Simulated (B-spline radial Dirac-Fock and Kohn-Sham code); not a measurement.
# Binding energies of Db at several levels of theory

System: neutral dubnium, configuration [Rn] 5f14 6d3 7s2 (predicted ground configuration).

The density-functional columns are spherical, spin-unpolarised Dirac-Kohn-Sham results without Breit or QED terms: −ε is minus the orbital energy of the initial state and ΔSCF the difference of two total energies, and "half-occupied" is minus the orbital energy with half an electron removed (Slater transition state). The reference in the last column comes from Dirac-Fock energy differences between relaxed states, corrected for Breit and QED terms. All numbers are from an atomic code on a B-spline grid, in eV; a selection of levels is shown. The Kohn-Sham columns are given as differences from the reference. For the 1s level of heavy atoms much of the gap between ΔSCF and the reference is the Breit and QED part, -1185.8 eV here; for other levels the error of the functional can be larger.

| level | LDA −ε − DF | LDA ΔSCF − DF | LDA half-occupied − DF | PBE −ε − DF | PBE ΔSCF − DF | Dirac-Fock |
| --- | --- | --- | --- | --- | --- | --- |
| K | +230.9 | +1204.1 | +1205.9 | +344.8 | +1322.6 | 160730.3 |
| L1 | -175.8 | +13.3 | +13.2 | -155.2 | +33.6 | 31890.7 |
| L2 | -68.4 | +187.5 | +187.3 | -57.1 | +198.8 | 30872.1 |
| L3 | -156.2 | +20.3 | +20.1 | -152.9 | +23.3 | 23396.4 |
| M1 | -130.2 | -75.4 | -75.5 | -124.5 | -69.9 | 8461.8 |
| M2 | -97.1 | -36.4 | -36.5 | -94.3 | -33.7 | 7993.1 |
| M3 | -104.8 | -56.9 | -57.1 | -104.1 | -56.4 | 6199.5 |
| M4 | -78.2 | -19.0 | -19.2 | -78.3 | -19.2 | 5486.1 |
| M5 | -83.2 | -27.8 | -28.0 | -83.3 | -28.1 | 5159.2 |
| N1 | -78.7 | -56.5 | -56.6 | -76.2 | -54.1 | 2361.3 |
| N2 | -65.2 | -42.6 | -42.8 | -64.0 | -41.5 | 2140.1 |
| N3 | -63.7 | -44.6 | -44.8 | -62.8 | -43.9 | 1638.9 |
| N4 | -47.3 | -27.7 | -27.8 | -47.2 | -27.6 | 1295.6 |
| N5 | -47.0 | -28.2 | -28.3 | -46.9 | -28.2 | 1209.4 |
| N6 | -25.0 | -4.4 | -4.6 | -25.3 | -4.9 | 756.4 |
| N7 | -25.5 | -5.4 | -5.6 | -25.9 | -5.9 | 732.4 |
| O1 | -31.9 | -21.5 | -21.7 | -32.1 | -21.8 | 579.1 |
| O2 | -25.6 | -15.4 | -15.5 | -26.0 | -15.9 | 483.6 |
| O3 | -28.5 | -19.5 | -19.6 | -28.2 | -19.2 | 350.7 |
| O4 | -18.5 | -9.9 | -10.0 | -18.4 | -9.9 | 210.3 |
| O5 | -18.5 | -10.2 | -10.3 | -18.3 | -10.1 | 190.6 |
| O6 | -4.7 | +2.4 | +2.3 | -4.7 | +2.3 | 29.64 |
| O7 | -4.8 | +2.2 | +2.1 | -4.8 | +2.1 | 26.39 |
| P1 | -10.1 | -4.0 | -4.0 | -10.3 | -4.3 | 93.43 |
| P2 | -5.9 | -0.1 | -0.2 | -6.2 | -0.5 | 60.86 |
| P3 | -5.0 | +0.1 | 0.0 | -5.2 | -0.2 | 37.31 |
| P4,5 | -2.2 | +1.5 | +1.4 | -2.4 | +1.3 | 5.43 |
| Q1 | -1.0 | +2.2 | +2.1 | -1.2 | +1.9 | 7.58 |

Values without a named source are computed, but for edge energies of neutral atoms, which are taken from tables.
